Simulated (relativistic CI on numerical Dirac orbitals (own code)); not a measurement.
Computed by Dirac-Coulomb-Breit CI, KLI orbitals optimised for each configuration, QED by a radiative potential, unscaled Slater integrals (own radial code, finite nucleus).

Configurations in the expansion (outside the closed core 1s2): 2s, 2p, 3s, 3p, 3d, 4s, 4p, 4d, 4f, 5s, 5p, 5d, 5f, 5g, 6s, 6p, 6d. Levels of other configurations are missing.

At this charge energies of transitions that change n are usually good to better than 1 %, and those within a shell (Δn = 0) to a few per cent.

Outline of the computed level scheme of Pa LXXXIX. Lowest level of each configuration: 2s ²S1/2 at 0.0 eV; 2p ²P°1/2 at 279.9 eV; 3s ²S1/2 at 18279.1 eV; 3p ²P°1/2 at 18351.8 eV; 3d ²D3/2 at 19548.2 eV; 4s ²S1/2 at 24470.5 eV; 4p ²P°1/2 at 24499.2 eV; 4d ²D3/2 at 24998.6 eV; 4f ²F°5/2 at 25127.6 eV.

Some strong electric-dipole decays among the lowest 15 levels: 3d ²D3/2 → 2p ²P°1/2 (4.0e+15 s⁻¹); 3d ²D5/2 → 2p ²P°3/2 (4.0e+15 s⁻¹); 3p ²P°1/2 → 2s ²S1/2 (2.0e+15 s⁻¹); 4d ²D3/2 → 2p ²P°1/2 (1.5e+15 s⁻¹); 4d ²D5/2 → 2p ²P°3/2 (1.3e+15 s⁻¹); 3p ²P°3/2 → 2s ²S1/2 (1.0e+15 s⁻¹); 4f ²F°7/2 → 3d ²D5/2 (8.6e+14 s⁻¹); 4f ²F°5/2 → 3d ²D3/2 (8.5e+14 s⁻¹).

Run time: the run behind this took 1.1 s (wall time) on one thread (processor not recorded).
